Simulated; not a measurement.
`CS[SiH3]` + `C=[CH][AlH][F]` → `C=[CH][Al]([F])[SiH3]` + CH₃SH  (formal exchange of groups at the Si–S bond)

Calculated with an electronic-structure code (gas phase, PBE0-D4/def2-TZVP geometries, no zero-point term in ΔE). CBS: MP2 limit from def2 TZ/QZ plus the TZ coupled-cluster correction, frozen cores. This one scheme is used for every species. Functionals use def2-TZVPP. B3LYP here is the variant with VWN-RPA as its local correlation; programs differ in this. Each species was taken in one conformer, which may not be the lowest.

```json
{"level": "PBE-D4", "ΔE (kcal/mol)": "9.0", "difference from CCSD(T)/CBS": "-2.6"}
{"level": "r2SCAN-D4", "ΔE (kcal/mol)": "11.1", "difference from CCSD(T)/CBS": "-0.5"}
{"level": "PBE0-D4", "ΔE (kcal/mol)": "9.7", "difference from CCSD(T)/CBS": "-1.9"}
{"level": "B3LYP-D4", "ΔE (kcal/mol)": "11.2", "difference from CCSD(T)/CBS": "-0.4"}
{"level": "ωB97X-V", "ΔE (kcal/mol)": "11.2", "difference from CCSD(T)/CBS": "-0.4"}
{"level": "ωB97M-V", "ΔE (kcal/mol)": "12.6", "difference from CCSD(T)/CBS": "1.0"}
{"level": "B2PLYP", "ΔE (kcal/mol)": "11.8", "difference from CCSD(T)/CBS": "0.2"}
{"level": "PBE", "ΔE (kcal/mol)": "8.7", "difference from CCSD(T)/CBS": "-2.9"}
{"level": "r2SCAN", "ΔE (kcal/mol)": "11.1", "difference from CCSD(T)/CBS": "-0.5"}
{"level": "PBE0", "ΔE (kcal/mol)": "9.6", "difference from CCSD(T)/CBS": "-2.0"}
{"level": "B3LYP", "ΔE (kcal/mol)": "10.7", "difference from CCSD(T)/CBS": "-0.9"}
{"level": "HF/def2-TZVPP", "ΔE (kcal/mol)": "12.9", "difference from CCSD(T)/CBS": "1.3"}
{"level": "MP2/def2-TZVPP", "ΔE (kcal/mol)": "13.5", "difference from CCSD(T)/CBS": "1.9"}
{"level": "SCS-MP2/def2-TZVPP", "ΔE (kcal/mol)": "13.0", "difference from CCSD(T)/CBS": "1.4"}
{"level": "CCSD/def2-TZVPP", "ΔE (kcal/mol)": "10.7", "difference from CCSD(T)/CBS": "-0.9"}
{"level": "CCSD(T)/def2-TZVPP", "ΔE (kcal/mol)": "10.7", "difference from CCSD(T)/CBS": "-0.9"}
{"level": "HF/def2-QZVPP", "ΔE (kcal/mol)": "13.1", "difference from CCSD(T)/CBS": "1.5"}
{"level": "MP2/def2-QZVPP", "ΔE (kcal/mol)": "14.0", "difference from CCSD(T)/CBS": "2.4"}
{"level": "SCS-MP2/def2-QZVPP", "ΔE (kcal/mol)": "13.6", "difference from CCSD(T)/CBS": "2.0"}
{"level": "HF/CBS(def2)", "ΔE (kcal/mol)": "13.1", "difference from CCSD(T)/CBS": "1.5"}
{"level": "MP2/CBS(def2)", "ΔE (kcal/mol)": "14.4", "difference from CCSD(T)/CBS": "2.8"}
{"level": "CCSD/CBS(def2)", "ΔE (kcal/mol)": "11.6", "difference from CCSD(T)/CBS": "0.0"}
{"level": "CCSD(T)/CBS", "ΔE (kcal/mol)": "11.6", "difference from CCSD(T)/CBS": "0"}
```

Largest T1 diagnostic among the species: 0.013.

From PBE to PBE0 (25 % exact exchange), in def2-TZVPP and without D4, ΔE moves by +0.9 kcal/mol.

CCSD(T)/CBS has its own doubt, a few kJ/mol and more with outer-core shells, so smaller differences from it don't rank the levels.

Wall-clock times of runs on species here (6 to 11 atoms): PBE-D4/def2-TZVPP single point (4 runs), 0.4 to 2 s each on 2 to 4 threads; B3LYP-D4/def2-TZVPP single point (4 runs), 0.5 to 3.6 s each on 2 to 4 threads; wB97X-V/def2-TZVPP single point (4 runs), 0.9 to 6 s each on 2 to 4 threads; MP2/def2-QZVPP single point (3 runs), 6.5 to 16 s each on 2 to 4 threads; CCSD(T)/def2-QZVPP single point, 14 s on 4 threads; PBE0-D4/def2-TZVP vibrational analysis (3 runs), 7.5 to 58 s each on 2 to 4 threads. They ran on various Arm Neoverse and Intel Xeon processors (where recorded). Some hosts were shared, so the times are rough. The program was a development build.
